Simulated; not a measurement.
Cost and result for the atomization energy of CH5FGeO2, SMILES `C[O][GeH]([OH])[F]` (10 atoms, 9 bonds).

```xyz
10

C     0.653    1.422   -0.237
O     0.907    0.311    0.603
Ge   -0.165   -1.068    0.602
O    -0.489   -1.594   -1.044
F    -1.719   -0.576    1.206
H    -0.222    1.986    0.102
H     1.527    2.075   -0.190
H     0.500    1.118   -1.277
H     0.431   -2.141    1.499
H    -1.422   -1.534   -1.264
```

Total charge 0; spin multiplicity 1. Correlated methods include outer-core shells of Ge, which these sets cover unevenly. Scalar relativity is left out up to krypton. The structure was optimised at the PBE0-D4/def2-TZVP level. It is one conformer, not always the lowest. Program: an electronic-structure code. Hardware: A = 2 threads of an AMD EPYC 7R13 on a shared host; B = 2 threads of an AMD EPYC 7R13 on a shared host and a share of an NVIDIA H100 80 GB. Times are those of one run each, without the atoms' runs, and a repeat can differ threefold. Electronic energies, without spin–orbit coupling; frozen cores. CCSD(T)/CBS adds CCSD(T) − MP2 in def2-TZVPP to the MP2 limit, and its time is that of the two runs behind it. T1 = 0.012. With those shells the extrapolation isn't a true limit. B3LYP takes the VWN-RPA correlation (the form of Gaussian; ORCA's B3LYP/G).

CCSD(T)/CBS is a level of theory with its own doubt, some kJ/mol a heavy atom from the limit and from the frozen cores, so smaller differences don't rank the functionals.

```tsv
level	functions	wall time	atomization (kcal/mol)	difference from CCSD(T)/CBS	per bond
PBE-D4/def2-TZVPP (with forces) [A]	242	3.1 s	887.8	8.7	1.0
PBE0-D4/def2-TZVPP [A]	242	4 s	864.8	-14.3	-1.6
r2SCAN-D4/def2-TZVPP (with forces) [A]	242	6 s	875.3	-3.8	-0.4
B3LYP-D4/def2-TZVPP (with forces) [A]	242	6.5 s	867.4	-11.7	-1.3
CCSD(T)/def2-TZVPP [B]	242	7 s	856.8	-22.3	-2.5
MP2/def2-QZVPP [B]	467	7 s	892.0	12.9	1.4
B2PLYP/def2-TZVPP [A]	242	7.5 s	864.4	-14.7	-1.6
ωB97X-V/def2-TZVPP [A]	242	9.5 s	876.9	-2.2	-0.2
ωB97M-V/def2-TZVPP (with forces) [A]	242	14 s	872.7	-6.4	-0.7
CCSD(T)/CBS(def2)	–	14 s	879.1	0.0	0.0
```

In def2-TZVPP, CCSD(T) changes the Hartree–Fock value by +245.4 kcal/mol (the triples alone add +14.5 kcal/mol) and MP2 changes it by +267.2 kcal/mol; breaking electron pairs costs correlation energy, which Hartree–Fock lacks. From PBE to PBE0 (25 % exact exchange), in def2-TZVPP and without D4, the atomization energy moves by −22.3 kcal/mol: exact exchange takes away binding that semilocal exchange gives to molecules. The D4 term adds +6.8 kcal/mol with B3LYP and +3.5 kcal/mol with PBE0; it sums over pairs of atoms, weighted by their polarisabilities, and B3LYP, whose exchange is more repulsive, gets the larger term.

For some Ge, Se and Sn compounds the MP2-based and the directly extrapolated limit differ by 10 to 25 kJ/mol.
